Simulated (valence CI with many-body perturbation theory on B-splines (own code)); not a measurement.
Values are calculated unless marked as measured or tabulated.
Es35+: magnetic and hyperfine properties of the levels

Method: configuration interaction combined with many-body perturbation theory (CI+MBPT): four valence electrons over a frozen Dirac-Fock core [Kr] 4d10 4f14, a basis of 11 s, 11 p, 9 d, 7 f, 5 g, 2 h, 1 i functions for each j, with the one-electron correlation potential Σ1, the two-electron term Σ2, the three-electron term Σ3, Breit, model QED; selected CI, second order for the rest (own B-spline code, finite nucleus).

No measured spectrum was set against this ion. As an estimate, large intervals hold to a few tenths of a per cent, small ones and those within an open d or f shell to about a per cent. The list stops below the first excitations out of the core.

A/g_I is the dipole constant over the nuclear g factor μ/I (μ in nuclear magnetons, uniformly magnetised nucleus), B/Q the quadrupole constant per barn. Both hold the static response of the core; the bare values leave it out. Large factors of s and p1/2 electrons are usually good to 5 to 10 %; those of open d and f shells near neutrality can be off by tens of per cent, and small factors of p3/2, d and f electrons come from cancelling terms and can be off by a factor of two or in sign, in half-filled shells by more. B is blank for J = 1/2, where it vanishes, and for nearly pure S terms. Energies count from the lowest level. Levels with J = 0 are left out.

Levels are named by their leading jj configuration (3d3/2^4 stands for four electrons in 3d with j = 3/2), which in mixed levels can hold well under half, so a name can repeat and another be missing.

```
                 Level  E (eV)      g  A/g_I (MHz)  A/g_I bare  B/Q (MHz/b)  B/Q bare
(5s^2 5p1/2 5p3/2) J=1  112.38  1.498      -145000     -142000        51300     48900
(5s^2 5p1/2 5p3/2) J=2  115.32  1.172       232000      222000        93500     89000
(5s 5p1/2^2 5p3/2) J=2  193.96  1.536       586000      562000        95800     91100
(5s 5p1/2^2 5p3/2) J=1  203.74  1.108      -490000     -474000        62800     59900
    (5s^2 5p3/2^2) J=2  230.06  1.322        44500       41100         8870      8500
```

Cost: the run behind this took 95 s of wall time on one thread of Arm Neoverse V2. The host was shared, so the time is rough.
